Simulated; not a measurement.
The numbers below are computed, except where a source is named.
Ionisation ladder of ytterbium, from Yb LXVII to Yb LXX. Each ion is in the ground configuration listed by NIST, and IE = E(next ion) - E(this ion), with E = 0 for the bare nucleus. Code: a radial shooting solver on a logarithmic mesh with Libxc functionals. Model: Dirac Kohn-Sham, exchange-only PBE, spin-unpolarised, spherical densities, finite nucleus; Fermi nuclear charge, rms radius 5.3108 fm.

species,configuration,E (hartree),"IE, Delta-SCF (eV)",-e(HOMO) (eV),HOMO,<r> HOMO (bohr),"IE, NIST (eV)",kind,error (eV)
Yb LXVII,[He] 2s2,-6486.7800,17109.3,16968.4,2s1/2,0.0790,17050,theory,+59.3
Yb LXVIII,[He] 2s1,-5858.0242,17384.3,17248.9,2s1/2,0.0787,17365.4,theory,+18.9
Yb LXIX,[He],-5219.1620,70459,69868,1s1/2,0.0196,70123.0,theory,+335.6
Yb LXX,1s1,-2629.8561,71562,71040,1s1/2,0.0195,71574.6,theory,-12.6

Reference values: NIST Atomic Spectra Database (exp. = measured, semi-emp. = semi-empirical, theory = theoretical value adopted there). The ionisation energy per charge of the ion left behind rises most, in proportion, at Yb LXIX ([He]), from 255.65 to 1021.1 eV. Spin polarisation and multiplet splitting are left out, so open shells lie too high by an amount that depends on their filling.

Beside tabulated values, note that spin-unpolarised runs miss the spin-polarisation part of the exchange energy of open shells.

Run times: 4 timed runs behind this took 0.02 to 0.03 s of wall time each, on one thread (processor not recorded).
